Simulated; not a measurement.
Values are calculated unless marked as measured or tabulated.
Task: The mean radii <r> (bohr) of the occupied orbitals of an atom or ion are listed with their occupations. Code: a radial shooting solver on a logarithmic mesh with Libxc functionals. Model: Dirac Kohn-Sham, PBE, spin-unpolarised, spherical densities, point nucleus.

orbital  occ.      <r>
1s1/2       2  0.01257
2s1/2       2  0.05193
2p1/2       2  0.04175
2p3/2       4  0.05270
3s1/2       2   0.1356
3p1/2       2   0.1270
3p3/2       4   0.1467
3d3/2       4   0.1261
3d5/2       6   0.1317
4s1/2       2   0.2933
4p1/2       2   0.2909
4p3/2       4   0.3288
4d3/2       4   0.3234
4d5/2       6   0.3344
4f5/2       6   0.3190
4f7/2       8   0.3243
5s1/2       2   0.6015
5p1/2       2   0.6220
5p3/2       4   0.7024
5d3/2       4   0.7746
5d5/2       6   0.8026
6s1/2       2    1.332
6p1/2       2    1.492
6p3/2       4    1.763
5f5/2       6    1.223
7s1/2       1    3.632
5f7/2       3    1.274

Name the element and its charge. Open shells, if any, fill j = l - 1/2 first.

Result: Z = 97, berkelium, charge +1: Bk+ in [Rn] 5f9 7s1. The 1s radius gives Z: for a bare nucleus <r> = (2 gamma + 1)/(2Z) with gamma = sqrt(1 - (Z/c)^2), 0.01244 bohr for Z = 97, and screening makes it slightly larger (0.01257 here). The occupations add up to 96, and the charge is Z minus that.

Time and hardware: the calculation behind this took 0.3 s of wall time on one thread (processor not recorded).
